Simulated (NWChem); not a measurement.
BH2SClF2; SMILES of its parts FB(F)Cl.S

```xyz
7

B      0.6128     0.6369    -0.0120
F      1.2954     0.4159    -1.1140
F      1.1727     0.3696     1.1512
Cl    -0.8655     1.5838    -0.0666
S     -0.6192    -1.9398    -0.0753
H      0.4672    -2.6018     0.3767
H     -1.1283    -1.8092     1.1679
```
Atoms are numbered in this order, from 1.

Computed with NWChem. Pople sets run with spherical d functions. All runs use the structure optimised with PBE0/def2-SVP. Isotropic polarisability at PBE0/6-31+G*. A Cauchy series cut after its second term is a line in ω².

```
row      ω² (10⁻³ Ha²)  α (bohr³)
-------  -------------  ---------
static            0.00      45.10
1065 nm           1.83      45.53
589 nm            5.98      46.56
400 nm           12.97   withheld
```

Q: Fit a straight line of the last column on the one before it, predict the withheld value, and compare with the run.

A: 
1. Means of the 3 shown rows: x = 2.603, y = 45.730. Slope Σ(x − x̄)(y − ȳ)/Σ(x − x̄)² = 4.597/18.78 = 0.2448; intercept 45.093.
2. The shown rows scatter about the line by 0.008 (root mean square); the largest residual is -0.01, at 1065 nm.
3. At x = 12.97 (400 nm; beyond the shown range) the line gives 48.27.
4. The run gives 48.50, +0.23 from the line. The intercept estimates α(0), and the slope, 245 bohr³/Ha², the next Cauchy moment.
